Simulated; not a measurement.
Reactions of AlH6NSi (`[NH2][AlH][SiH3]`).

Computed with an electronic-structure code on PBE0-D4/def2-TZVP structures; ΔE is electronic, products minus reactants. CBS: MP2 limit from def2 TZ/QZ plus the TZ coupled-cluster correction, frozen cores. This one scheme is used for every species, atoms too. DFT in def2-TZVPP. No spin–orbit coupling; open shells (•) take unrestricted orbitals. Spin–orbit coupling would lower the free atoms: a little for Al, Si. Bonds to Se are less sure, by a few kJ/mol each and by 10 to 20 or more in all where they break to atoms, as the def2 sets lack core-valence functions. Scalar relativity is left out up to krypton. Each species was taken in one conformer, which may not be the lowest. Close contacts that the SMILES don't draw, and that count in the energies: H···Al 1.82 Å in `[AlH2][SiH2][O][AlH][SiH3]`.

```tsv
reaction	CCSD(T)/CBS(def2) (kJ/mol)
`[NH2][AlH][SiH3]` + `CC` → `C[CH2][AlH][SiH3]` + NH₃	116
`[NH2][AlH][SiH3]` + `N=C(N)[SeH]` → `N=C(N)[Se][SiH3]` + `[NH2][AlH2]`	-56
`[NH2][AlH][SiH3]` + `C=N` → `C=[N][AlH][SiH3]` + NH₃	18
`[NH2][AlH][SiH3]` + H₂ → `[NH2][AlH2]` + SiH₄	-12
`[NH2][AlH][SiH3]` + `CCCCl` → `CC([SiH3])CCl` + `[NH2][AlH2]`	?
`[NH2][AlH][SiH3]` + H₂O → `[NH2][AlH][OH]` + SiH₄	-129
`[NH2][AlH][SiH3]` + `O[SiH2][AlH2]` → `[AlH2][SiH2][O][AlH][SiH3]` + NH₃	?
`[NH2][AlH][SiH3]` + `[SiH3]N[SiH3]` → `[NH2][AlH][N]([SiH3])[SiH3]` + SiH₄	-100
`[NH2][AlH][SiH3]` + `B[SiH2]C` → `B[SiH](C)[SiH3]` + `[NH2][AlH2]`	-1
`[NH2][AlH][SiH3]` → Al• + 6 H• + N• + Si•	?
```

Q: Fill in the missing values. (An estimate is asked.)

A: Computed: `[NH2][AlH][SiH3]` + `CCCCl` → `CC([SiH3])CCl` + `[NH2][AlH2]`: +19.1 kJ/mol; `[NH2][AlH][SiH3]` + `O[SiH2][AlH2]` → `[AlH2][SiH2][O][AlH][SiH3]` + NH₃: -115.5 kJ/mol; `[NH2][AlH][SiH3]` → Al• + 6 H• + N• + Si•: +2661.6 kJ/mol.

Largest T1 diagnostic: 0.018, for Al•.

Wall-clock times of runs on species here (2 to 14 atoms): PBE0-D4/def2-TZVPP single point (21 runs), 0.05 to 14 s each on 2 to 4 threads; PBE0-D4/def2-TZVP relaxation (21 runs), 0.15 s to 3.9 min each on 2 to 4 threads; CCSD(T)/def2-TZVPP single point (21 runs), 0.1 s to 19 min each on 2 to 4 threads, plus one NVIDIA H100 GPU for one of the runs; PBE0-D4/def2-TZVP vibrational analysis (17 runs), 0.15 s to 5 min each on 2 to 4 threads. They ran on various AMD EPYC, Arm Neoverse and Intel Xeon processors (where recorded). Some hosts and some GPUs were shared with other jobs. The program was a development build.
